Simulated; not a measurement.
Species: Tc III. Configuration: [Ar] 3d10 4s1.5 4p6 4d5.5 (fractional occupations, a model configuration).

Calculated with a radial shooting solver on a logarithmic mesh with Libxc functionals: Dirac Kohn-Sham, BLYP, spin-unpolarised, spherical densities, point nucleus; open shells are shared between the two j in proportion to 2j + 1.

Energy parts (hartree):
part                        energy
total                  -4284.73289
kinetic                 4450.94820
electron-nucleus      -10326.84775
Hartree                 1719.69292
exchange-correlation    -128.52626

Orbitals (lengths in bohr, moments of r in powers of bohr; <r^-3> diverges for s and p1/2; r(90%) holds 90 % of the orbital's charge):
orbital,occ.,eigenvalue (hartree),<r>,<r^4>,r(90%),<r^-3>
1s1/2,2,-767.3662,0.03428,6.517e-06,0.0614,-
2s1/2,2,-110.0292,0.1492,0.001195,0.231,-
2p1/2,2,-101.5259,0.1271,0.0007905,0.208,-
2p3/2,4,-97.17706,0.1318,0.0008900,0.214,2595
3s1/2,2,-19.70774,0.4153,0.06039,0.614,-
3p1/2,2,-16.43994,0.4091,0.06190,0.618,-
3p3/2,4,-15.71265,0.4197,0.06827,0.634,440.0
3d3/2,4,-9.92749,0.3969,0.06884,0.633,65.01
3d5/2,6,-9.78766,0.4004,0.07105,0.638,61.82
4s1/2,1.5,-3.33044,1.053,2.386,1.53,-
4p1/2,2,-2.37062,1.145,3.552,1.69,-
4p3/2,4,-2.26013,1.174,3.940,1.74,66.93
4d3/2,2.2,-0.85408,1.594,17.33,2.51,5.595
4d5/2,3.3,-0.84238,1.610,18.02,2.54,5.280
5s1/2,0,-0.68962,2.825,118.7,4.08,-
5p1/2,0,-0.50084,3.338,234.8,4.85,-
5p3/2,0,-0.48897,3.407,253.8,4.94,7.250

The highest occupied level is 4d5/2 at -22.922 eV. The density falls to 0.001 e/bohr^3 at r = 3.57 bohr.

Cost: the calculation behind this took 0.13 s on one thread (processor not recorded).
